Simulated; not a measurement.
Reactions of C$_{2}$H$_{7}$AlTe, SMILES `[CH3][Al]([CH3])[TeH]`.

Gas-phase electronic energies from the program, PBE0-D4/def2-TZVP geometries. CBS: MP2 limit from def2 TZ/QZ plus the TZ coupled-cluster correction, frozen cores. This one scheme is used for every species. DFT in def2-TZVPP. def2 core potentials past Kr. For Ge, Sn, Te outer-core shells are correlated without core-valence functions, which leaves a few kJ/mol of doubt a bond. Scalar relativity is left out up to krypton. One conformer a species, not always the lowest.

| reaction | PBE0-D4 (kJ/mol) | CCSD(T)/CBS(def2) (kJ/mol) |
| --- | --- | --- |
| `[CH3][Al]([CH3])[TeH]` + `CCSB(O)O` → `[CH3][Al]([CH3])[S]B(O)O` + `CC[TeH]` | 10 | 5 |
| `[CH3][Al]([CH3])[TeH]` + `CCSC(C)C` → `CC(C)[S][Al]([CH3])[CH3]` + `CC[TeH]` | 8 | 3 |
| `[CH3][Al]([CH3])[TeH]` + NH₃ → `[CH3][Al]([CH3])[NH2]` + H₂Te | 40 | 36 |
| `[CH3][Al]([CH3])[TeH]` + `[CH3][GeH2][Cl]` → `[CH3][Al]([CH3])[Cl]` + `[CH3][GeH2][TeH]` | -35 | -37 |
| `[CH3][Al]([CH3])[TeH]` + `[OH][GeH2][SnH3]` → `[OH][GeH2][TeH]` + `[CH3][Al]([CH3])[SnH3]` | 50 | 54 |
| `[CH3][Al]([CH3])[TeH]` + `N[SiH2]N` → `CN[SiH2]N` + `[CH3][AlH][TeH]` | 85 | 89 |
| `[CH3][Al]([CH3])[TeH]` + `NC(O)O` → `CNC(O)O` + `[CH3][AlH][TeH]` | 81 | 84 |
| `[CH3][Al]([CH3])[TeH]` + `CC(C)S` → `CC(C)[S][Al]([CH3])[CH3]` + H₂Te | 13 | 14 |
| `[CH3][Al]([CH3])[TeH]` → `C[CH2][AlH][TeH]` | 60 | 61 |
| `[CH3][Al]([CH3])[TeH]` + H₂O → `[CH3][Al]([CH3])[OH]` + H₂Te | -5 | -8 |

Largest T1 diagnostic: 0.013, for `[OH][GeH2][SnH3]`.

Wall times of runs on species here (3 to 20 atoms): PBE0-D4/def2-TZVPP single point (24 runs), 0.2 to 10 s each on 2 to 4 threads, plus one NVIDIA H100 GPU for 4 of the runs; PBE0-D4/def2-TZVP vibrational analysis (17 runs), 0.8 s to 4.7 min each on 2 to 4 threads. They ran on various AMD EPYC and Arm Neoverse processors (where recorded). Some hosts and some GPUs were shared, so the times are rough. The program was a development build.
